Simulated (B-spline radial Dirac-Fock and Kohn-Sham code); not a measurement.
**Scattering functions of Cs⁴⁷⁺**

System: the Cs⁴⁷⁺ ion, 1s2 2s2 2p4.

Calculated with a radial atomic solver, using relativistic Hartree-Fock (Dirac-Fock) wave functions, averaged over the configuration. f₀ is the Fourier transform of the spherical electron density, S the Waller-Hartree incoherent function, and s = sin θ/λ. The electron scattering factor follows from the Mott-Bethe formula f_e = 0.023934 Å⁻¹·(Z − f₀)/s².

| s (Å⁻¹) | f₀ | S | f_e (Å) |
| --- | --- | --- | --- |
| 0 | 8.000 | 0.000 | – |
| 0.06 | 7.998 | 0.002 | 312.484 |
| 0.07 | 7.997 | 0.003 | 229.584 |
| 0.09 | 7.996 | 0.005 | 138.889 |
| 0.1 | 7.995 | 0.007 | 112.503 |
| 0.12 | 7.992 | 0.010 | 78.131 |
| 0.15 | 7.988 | 0.015 | 50.008 |
| 0.17 | 7.985 | 0.020 | 38.937 |
| 0.21 | 7.977 | 0.030 | 25.521 |
| 0.25 | 7.967 | 0.042 | 18.011 |
| 0.29 | 7.955 | 0.057 | 13.388 |
| 0.35 | 7.935 | 0.083 | 9.196 |
| 0.42 | 7.907 | 0.118 | 6.390 |
| 0.49 | 7.873 | 0.161 | 4.698 |
| 0.59 | 7.817 | 0.231 | 3.244 |
| 0.7 | 7.744 | 0.322 | 2.308 |
| 0.83 | 7.644 | 0.448 | 1.645 |
| 0.99 | 7.500 | 0.626 | 1.160 |
| 1.18 | 7.303 | 0.867 | 0.820 |
| 1.41 | 7.031 | 1.194 | 0.577 |
| 1.68 | 6.674 | 1.613 | 0.410 |
| 2 | 6.214 | 2.139 | 0.292 |
| 2.38 | 5.641 | 2.768 | 0.209 |

f₀ starts at the number of electrons, 8. The sum of ⟨r²⟩ over the electrons is 0.07242 bohr². For an ion f_e diverges as s goes to zero, because of the net charge.
